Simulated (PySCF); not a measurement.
The PySCF input:
```python
from pyscf import gto, scf
from pyscf.hessian import thermo

mol = gto.M(
    atom='''
C    -0.000000   -0.000000   -1.227875
C    -0.000000   -0.000000   -0.010322
H    -0.000000   -0.000000   -2.279943
O     0.000000    0.000000    1.213641
''',
    basis='6-31g*',
    charge=-1,
    spin=0,
    verbose=3,
)

mf = scf.RHF(mol)
mf.kernel()
hess = mf.Hessian().kernel()
freq = thermo.harmonic_analysis(mf.mol, hess)
print('frequencies / cm-1', freq['freq_wavenumber'].round(1))
th = thermo.thermo(mf, freq['freq_au'], 298.15, 101325)
thermo.dump_thermo(mf.mol, th)
```

**Question.** What does this run give for the nuclear repulsion energy, harmonic frequencies (imaginary ones negative), Mulliken (on the basis functions themselves) charges in atom order, number of basis functions, HOMO energy, total energy?

**Answer.** 
```
Property                                                                                                Value
------------------------------------------------------------------  -----------------------------------------
nuclear repulsion energy                                                                           52.4313 Eh
harmonic frequencies (imaginary ones negative)                      203, 203, 689, 689, 1339, 2339, 3670 cm⁻¹
Mulliken (on the basis functions themselves) charges in atom order       C1 -0.63, C2 0.29, H3 0.12, O4 -0.78
number of basis functions                                                                                  44
HOMO energy                                                                                          -1.91 eV
total energy                                                                                     -151.0979 Eh
```
